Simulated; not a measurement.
Results of a calculation; reference values are marked as such.
Species: U II. Configuration: [Xe] 4f14 5d10 5f3 6s1.75 6p6 7s2 6f0.25 (fractional occupations, a model configuration). Level of theory: scalar-relativistic Kohn-Sham, r2SCAN, spin-polarised, spherical densities, finite nucleus; open shells are filled with parallel spins first (spin-orbit coupling, left out, can overturn this in heavy ions); meta-GGA in the generalised Kohn-Sham scheme; Fermi nuclear charge, rms radius 5.8571 fm (a radial shooting solver on a logarithmic mesh with Libxc functionals).

Local quantities along the radius. ELF = 1/(1 + alpha^2) is the electron localisation function; alpha = (tau - tau_W)/tau_unif compares the Pauli kinetic energy density with that of the uniform gas (summed over spins); s = |grad rho|/(2 (3 pi^2)^(1/3) rho^(4/3)) is the reduced gradient; 4 pi r^2 rho is in e/bohr; r v_xc is r times the local exchange-correlation potential of spin up (hartree bohr, multiplicative part alone). tau is taken from the large components.

r (bohr)    ELF    alpha       s  4 pi r^2 rho   r v_xc
0.001105  1.000  0.02205  0.8906         25.06  -0.1915
0.001571  0.999  0.02678  0.7719         38.77  -0.2342
0.002233  0.999  0.03479  0.6954         57.75  -0.2888
0.003176  0.998  0.04944  0.6557         81.58  -0.3556
0.004515  0.994  0.07918  0.6502         107.0  -0.4334
0.00642   0.979   0.1479  0.6778         127.0  -0.5213
0.009056  0.906   0.3220  0.7269         132.7  -0.6140
0.01288   0.620   0.7825  0.7368         123.6  -0.6001
0.01831   0.342    1.387  0.5470         117.1  -0.6186
0.02604   0.477    1.048  0.2998         139.6  -0.7850
0.03702   0.730   0.6089  0.3277         176.4   -1.024
0.05264   0.632   0.7625  0.4643         169.3   -1.085
0.07485   0.349    1.365  0.3406         142.7  -0.9824
0.1064    0.625   0.7739  0.2205         169.6   -1.429
0.1513    0.609   0.8019  0.4373         147.7   -1.453
0.2152    0.325    1.441  0.2311         106.0   -1.269
0.306     0.710   0.6398  0.2625         124.4   -1.853
0.4351    0.460    1.083  0.5528         68.63   -1.484
0.6186    0.464    1.074  0.3102         40.08   -1.500
0.8796    0.591   0.8315  0.5073         28.02   -1.538
1.251     0.386    1.260  0.5463         13.49   -1.391
1.778     0.564   0.8785  0.6959         7.218   -1.304
2.509     0.256    1.706   1.090         2.524  -0.9135
3.567     0.371    1.303   1.107        0.9546  -0.8230
5.072     0.503   0.9935   2.312        0.2805  -0.6384
7.212     0.002    21.37   3.455       0.04026  -0.3728
10.25     0.003    17.11   1.320       0.02694  -0.3850
14.58     0.002    20.38   3.726       0.01415  -0.3884
20.73     0.000    74.83   13.96      0.001414  -0.1869

On this mesh the ELF has minima near r = 0.018, 0.075, 0.22, 0.52, 1.3, 3.0 bohr, which separate the shells, and maxima near 0.044 (0.74), 0.13 (0.71), 0.31 (0.71), 0.74 (0.64), 1.8 (0.56), 4.3 (0.65).

Run time: the run behind this took 0.34 s (wall time) on one thread (processor not recorded).
